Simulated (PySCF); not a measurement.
[Cr(NCH)6]2+: Cr(II) (d4), charge +2. The structure is a PBE0-D3(BJ)/def2-SVP, IEF-PCM water geometry optimised for multiplicity 5; coordination octahedral, point group C1, metal–donor distances 2.08–2.39 Å.

```
19

Cr    0.000    0.000    0.000
N    -0.003    0.000    2.390
C     0.010    0.023    3.540
H     0.023    0.048    4.626
N    -0.003   -0.004   -2.389
C     0.003   -0.006   -3.539
H     0.011   -0.008   -4.625
N     2.082    0.003   -0.002
C     3.230    0.011   -0.016
H     4.318    0.019   -0.032
N    -2.083    0.004   -0.002
C    -3.231    0.012   -0.001
H    -4.319    0.020   -0.001
N    -0.001    2.084    0.002
C    -0.006    3.232    0.009
H    -0.010    4.320    0.017
N     0.000   -2.084   -0.001
C    -0.003   -3.232   -0.004
H    -0.006   -4.320   -0.006
```

Method (PySCF 2.14, density fitting): CASSCF(4,5) with orbitals averaged over all microstates of the shell, strongly contracted NEVPT2 on the averaged canonical orbitals; basis x2c-TZVPall on the metal, x2c-SVPall elsewhere; spin-free X2C; IEF-PCM water; spin-orbit coupling by state interaction with the mean-field operator over all roots.

(1) Which term lies lowest, and with what spin?

(2) Where do the spin-allowed transitions within the shell lie?

(3) Which is the lowest state of another spin?

(4) Give the fitted ligand-field and repulsion parameters.

(5) What magnetic behaviour follows?

NEVPT2 lifts 5T2g-like from 13770 to 16868 cm⁻¹; on the d shell alone it tends to overshoot states that fill the eg-type orbitals. Gaps between spin states lean to high spin in this active space.

The job took 60 s on one thread of Arm Neoverse V1 (shared host), with 246 basis functions and a peak of 1 GiB, launched as `OMP_NUM_THREADS=1 python lf_run.py task.json out`.

## Answers

(1) 5Eg-like (S = 2, orbital degeneracy 1), with 3.0 electrons in the lower (t2g-type) set and 1.0 in the upper (eg-type) set, by NEVPT2.

(2) By NEVPT2: 5Eg-like at 8009 cm⁻¹ (1249 nm); 5T2g-like at 16868 cm⁻¹ (593 nm); 5T2g-like at 17142 cm⁻¹ (583 nm). The strongest, at 16868 cm⁻¹, has f = 1.9e-08.

(3) 3T1g-like at 9748 cm⁻¹ by NEVPT2; CASSCF alone puts it at 13392 cm⁻¹ above the same ground state.

(4) At CASSCF level (the NEVPT2 levels don't fit a ligand-field model well): orbital energies 0, 0, 314, 8236, 15465 cm⁻¹; 10Dq = 11746 cm⁻¹ (difference of the means of the two sets); B = 963 cm⁻¹; C = 3623 cm⁻¹; B over its free-ion value at the same level 0.927; rms of the fit 353 cm⁻¹; ζ = 230 cm⁻¹ (free ion 239).

(5) The ground multiplet follows a spin Hamiltonian with S = 2, g = 1.978, 1.996, 1.996, D = -2.05 cm⁻¹, E/|D| = 0.00 (spin-orbit part alone); the lowest levels hold 100 % of the spin-free ground state. μeff is 4.88 μB at 300 K and 4.82 μB at 10 K; the spin-only value is 4.90 μB.
